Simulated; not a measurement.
Reactions of H$_{4}$Se$_{3}$Si (`[SeH][SiH]([SeH])[SeH]`).

Gas-phase electronic energies from the program, PBE0-D4/def2-TZVP geometries. CBS: MP2 limit from def2 TZ/QZ plus the TZ coupled-cluster correction, frozen cores. This one scheme is used for every species. DFT in def2-TZVPP. B3LYP here is the variant with VWN-RPA as its local correlation; programs differ in this. def2 core potentials past Kr. For Ga, Ge, In, Se outer-core shells are correlated without core-valence functions, which leaves a few kJ/mol of doubt a bond. Scalar relativity is left out up to krypton. Each species was taken in one conformer, which may not be the lowest.

| reaction | CCSD(T)/CBS(def2) (kJ/mol) |
| --- | --- |
| `[SeH][SiH]([SeH])[SeH]` + `C=N` → `N=C[SeH]` + `[SeH][SiH2][SeH]` | 94 |
| `[SeH][SiH]([SeH])[SeH]` + `[InH3]` → `[SeH][InH2]` + `[SeH][SiH2][SeH]` | ? |
| `[SeH][SiH]([SeH])[SeH]` + `[CH3][AlH][CH3]` → `[CH3][Al]([CH3])[SeH]` + `[SeH][SiH2][SeH]` | -70 |
| `[SeH][SiH]([SeH])[SeH]` + `[F][GeH]([F])[F]` → `[F][Ge]([F])([F])[SeH]` + `[SeH][SiH2][SeH]` | 15 |
| `[SeH][SiH]([SeH])[SeH]` + `[Cl][GaH][Cl]` → `[Cl][Ga]([Cl])[SeH]` + `[SeH][SiH2][SeH]` | -35 |
| `[SeH][SiH]([SeH])[SeH]` + `[AlH2][CH2]Cl` → `Cl[CH2][AlH][SeH]` + `[SeH][SiH2][SeH]` | ? |
| `[SeH][SiH]([SeH])[SeH]` + `OPO` → `OP(O)[SeH]` + `[SeH][SiH2][SeH]` | 40 |
| `[SeH][SiH]([SeH])[SeH]` + `FC[SiH3]` → `FC([SiH3])[SeH]` + `[SeH][SiH2][SeH]` | ? |
| `[SeH][SiH]([SeH])[SeH]` + `NCBO` → `NCB(O)[SeH]` + `[SeH][SiH2][SeH]` | 24 |
| `[SeH][SiH]([SeH])[SeH]` + `FC1O[SiH2]1` → `FC1([SeH])O[SiH2]1` + `[SeH][SiH2][SeH]` | 109 |

Question: Fill in the missing values. (Estimate.)

Answer: The calculation gave: `[SeH][SiH]([SeH])[SeH]` + `[InH3]` → `[SeH][InH2]` + `[SeH][SiH2][SeH]`: -62.2 kJ/mol; `[SeH][SiH]([SeH])[SeH]` + `[AlH2][CH2]Cl` → `Cl[CH2][AlH][SeH]` + `[SeH][SiH2][SeH]`: -69.9 kJ/mol; `[SeH][SiH]([SeH])[SeH]` + `FC[SiH3]` → `FC([SiH3])[SeH]` + `[SeH][SiH2][SeH]`: +100.6 kJ/mol.

Largest T1 diagnostic: 0.015, for `FC1O[SiH2]1`.

Wall times of runs on species here (4 to 11 atoms): PBE0-D4/def2-TZVPP single point (22 runs), 0.8 to 8 s each on 2 to 4 threads; PBE0-D4/def2-TZVP relaxation (22 runs), 6.5 s to 2.2 min each on 2 to 4 threads, plus one NVIDIA H100 GPU for one of the runs; CCSD(T)/def2-TZVPP single point (22 runs), 2.3 s to 4.7 min each on 2 to 4 threads, plus one NVIDIA H100 GPU for 3 of the runs; PBE0-D4/def2-TZVP vibrational analysis (17 runs), 11 s to 3.2 min each on 2 to 4 threads. They ran on various AMD EPYC, Arm Neoverse and Intel Xeon processors (where recorded). Some hosts and some GPUs were shared with other jobs. The program was a development build.
